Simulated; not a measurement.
Values are calculated unless marked as measured or tabulated.
Zn2+, configuration [Ne] 3s1.5 3p6 3d10 4d0.5 (fractional occupations, a model configuration).

Level of theory: non-relativistic Kohn-Sham, Tao-Mo meta-GGA, spin-polarised, spherical densities, point nucleus; open shells are filled with parallel spins first; meta-GGA in the generalised Kohn-Sham scheme (a radial shooting solver on a logarithmic mesh with Libxc functionals).

Energy parts (hartree):
| part | energy |
|---|---|
| total | -1775.37583 |
| kinetic | 1774.23827 |
| electron-nucleus | -4224.38988 |
| Hartree | 744.56304 |
| exchange-correlation | -69.78727 |

Orbitals (lengths in bohr, moments of r in powers of bohr; r(90%) holds 90 % of the orbital's charge):
| orbital | occ. | eigenvalue (hartree) | <r> | r(90%) | <1/r> |
|---|---|---|---|---|---|
| 1s up | 1 | -347.2985 | 0.05106 | 0.0909 | 29.53 |
| 1s down | 1 | -347.2868 | 0.05106 | 0.0909 | 29.53 |
| 2s up | 1 | -42.76158 | 0.2293 | 0.354 | 6.445 |
| 2s down | 1 | -42.75084 | 0.2294 | 0.354 | 6.444 |
| 2p up | 3 | -37.72759 | 0.1997 | 0.326 | 6.400 |
| 2p down | 3 | -37.71578 | 0.1997 | 0.326 | 6.399 |
| 3s up | 1 | -5.68096 | 0.6889 | 1.03 | 2.050 |
| 3s down | 0.5 | -5.64103 | 0.6900 | 1.03 | 2.046 |
| 3p up | 3 | -4.07699 | 0.7140 | 1.10 | 1.921 |
| 3p down | 3 | -4.04194 | 0.7157 | 1.10 | 1.918 |
| 3d up | 5 | -1.38162 | 0.8400 | 1.44 | 1.576 |
| 3d down | 5 | -1.35777 | 0.8445 | 1.45 | 1.570 |
| 4d up | 0.5 | -0.35039 | 4.138 | 6.09 | 0.3045 |

The highest occupied level is 4d up at -9.535 eV. The electron density at the nucleus is 1.841e+04 e/bohr^3. Summed over all electrons, <r^2> = 23.71 bohr^2, which gives a Langevin (diamagnetic) susceptibility term of -18.8 x 10^-6 cm^3/mol. The density falls to 0.001 e/bohr^3 at r = 3.53 bohr. Virial ratio -V/T = 2.00064. The spin density at the nucleus is 58.51 e/bohr^3 (1s 0.52, 2s 0.26, 3s 57.73), a Fermi contact field of 3.07e+03 T. Spin moment in Bohr magnetons: 1.

Time and hardware: the calculation behind this took 0.22 s of wall time on one thread of Arm Neoverse N1. The host was shared with other jobs, which can slow a run.
